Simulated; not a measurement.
GaI$_{2}$ (SMILES [I][Ga][I]), doublet, geometry from GFN2-xTB (such geometries of metal compounds can be far from the true shape) (the spin is typed, not shown lowest) (core potentials on I); PBE0/def2-SVP run with an electronic-structure code.

Starting point, a job that works:

Input for the program:
Input:
```yaml
crystal:
  periodic: [false, false, false]
  atoms:
    - {symbol: Ga, position_ang: [0.90663725, 0.40883641, 0.27186944]}
    - {symbol: I, position_ang: [-0.58581008, 1.56596400, -1.54485264]}
    - {symbol: I, position_ang: [0.05551282, -1.80509473, 1.38583466]}
basis:
  gaussian:
    orbitals: def2-SVP
hamiltonian:
  xc: pbe0
magnetization: {spin_polarized: true, initial_magnetization: 1}
```

It converges to -2519.86659 Eh.

Edit:
```diff
   xc: pbe0
-magnetization: {spin_polarized: true, initial_magnetization: 1}
+magnetization: {spin_polarized: true, initial_magnetization: 2}
```

Predict the outcome of the edited job.

initial_magnetization was given the multiplicity, not the unpaired electrons. The program stops before any SCF cycle: `Error: a molecule whose nuclei and cores have a total charge of 81 cannot have a net charge of 0 together with 2 unpaired electrons`.

Edit:
```diff
 magnetization: {spin_polarized: true, initial_magnetization: 1}
+total_charge: 0.5
```

What happens when this is run?

The charge isn't a whole number. The program stops before any SCF cycle: `Error: invalid value for 'total_charge': a molecule in open space takes a whole number`.

Edit:
```diff
   atoms:
-    - {symbol: Ga, position_ang: [0.90663725, 0.40883641, 0.27186944]}
+    - {symbol: Ga, position: [0.90663725, 0.40883641, 0.27186944]}
```

What happens when this is run?

position was typed without its unit. The program stops before any SCF cycle: `Error: invalid value for 'crystal.atoms': an atom of a molecule in open space has symbol and position_ang alone`.

Edit:
```diff
   xc: pbe0
-magnetization: {spin_polarized: true, initial_magnetization: 1}
+magnetization: {spin_polarized: true, initial_magnetization: 3}
```

Predict the outcome of the edited job.

3 unpaired electrons were typed, another state of the same parity. The run ends without an error, but with the wrong result: -2519.71975 Eh against -2519.86659 Eh for the correct input (92.1 kcal/mol). Signs: <S^2> 3.76 in place of 0.76.
